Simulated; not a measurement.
Sb, 51 electrons, occupied as [Kr] 4d10 5s2 5p2 5d1 (not the ground configuration). Method: scalar-relativistic Kohn-Sham, r2SCAN, spin-polarised, spherical densities, finite nucleus; open shells are filled with parallel spins first (spin-orbit coupling, left out, can overturn this in heavy ions); meta-GGA in the generalised Kohn-Sham scheme; Fermi nuclear charge, rms radius 4.6802 fm; computed with a radial shooting solver on a logarithmic mesh with Libxc functionals.

Normalised radial functions P(r) = r R(r), r in bohr:

r         4p down    5d up
0.002233   0.0044   0.0000
0.003638   0.0103   0.0000
0.005927   0.0242   0.0000
0.009656   0.0552   0.0001
0.01573    0.1195   0.0006
0.02562    0.2349   0.0020
0.04174    0.3870   0.0065
0.068      0.4486   0.0183
0.1117     0.1474   0.0411
0.1819    -0.4956   0.0608
0.2963    -0.5683   0.0350
0.4828     0.5437  -0.0529
0.7865     1.2470  -0.1042
1.281      0.6260  -0.0154
2.087      0.0929   0.1584
3.4        0.0032   0.2924
5.539      0.0000   0.3378
9.023      0.0000   0.2927
14.82      0.0000   0.1356
24.14      0.0000   0.0196

4p down: eigenvalue -108.87 eV, 2 radial nodes at r = 0.126, 0.395 bohr, <r> = 0.853 bohr, 90 % of the charge inside 1.25 bohr. 5d up: eigenvalue -0.662 eV, 2 radial nodes at r = 0.369, 1.35 bohr, <r> = 7.78 bohr, 90 % of the charge inside 12.8 bohr.

Timing: the run behind this took 0.24 s on one thread (processor not recorded).
